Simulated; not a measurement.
Reactions of BrF₂H₃Si₂ (`F[SiH2][SiH](F)Br`).

Gas-phase electronic energies from the program, PBE0-D4/def2-TZVP geometries. CCSD(T)/CBS is the MP2 limit (def2-TZVPP, def2-QZVPP) plus CCSD(T) − MP2 in def2-TZVPP, frozen cores. This one scheme is used for every species, atoms too. For atomizations the MP2-based limit and the directly extrapolated one differ by several kJ/mol either way, and by 10 to 25 for some Ge, Se and Sn compounds, so smaller differences from it don't rank the levels. No spin–orbit coupling; open shells (•) take unrestricted orbitals. Spin–orbit coupling would lower the free atoms: a little for F, Si; clearly for Br. Bonds to Br, Ge are less sure, by a few kJ/mol each and by 10 to 20 or more in all where they break to atoms, as the def2 sets lack core-valence functions. Scalar relativity is left out up to krypton. One conformer a species, not always the lowest.

**Question.** Order these by ΔE at CCSD(T)/CBS, lowest first. (An estimate is asked.)
A. `F[SiH2][SiH](F)Br` + `N[SiH2][SiH2]Cl` → `F[SiH2][SiH2]Cl` + `N[SiH2][SiH](F)Br`
B. `F[SiH2][SiH](F)Br` + `[CH3][Ge][Br]` → `C[SiH](F)[SiH2]F` + `[Br][Ge][Br]`
C. `F[SiH2][SiH](F)Br` + H₂ → `F[SiH2][SiH2]F` + HBr
D. `F[SiH2][SiH](F)Br` → `F[SiH](F)Br` + `[SiH2]`
E. `F[SiH2][SiH](F)Br` + `N[SiH3]` → `F[SiH](Br)N[SiH3]` + `F[SiH3]`
F. `F[SiH2][SiH](F)Br` → Br• + 2 F• + 3 H• + 2 Si•
G. `F[SiH2][SiH](F)Br` + `C#COC=O` → `O=CO[SiH](F)Br` + `C#C[SiH2]F`
H. `F[SiH2][SiH](F)Br` + `O=COC[SiH3]` → `F[SiH2]C[SiH3]` + `O=CO[SiH](F)Br`

**Answer.** G (-66.2 kcal/mol), H (-53.8 kcal/mol), E (-24.7 kcal/mol), B (-11.3 kcal/mol), A (-1.0 kcal/mol), C (+20.1 kcal/mol), D (+46.9 kcal/mol), F (+652.7 kcal/mol).

Largest T1 diagnostic: 0.016, for `C#COC=O`.

Wall times of runs on species here (2 to 11 atoms): PBE0-D4/def2-TZVPP single point (20 runs), 0.05 to 5.5 s each; MP2/def2-QZVPP single point (11 runs), 7 to 31 s each; PBE0-D4/def2-TZVP relaxation (20 runs), 0.15 to 62 s each; PBE0-D4/def2-TZVP vibrational analysis (12 runs), 0.15 s to 4.4 min each. They ran on 2 to 4 threads of various AMD EPYC and Arm Neoverse processors (where recorded). Some hosts were shared, so the times are rough. The program was a development build.
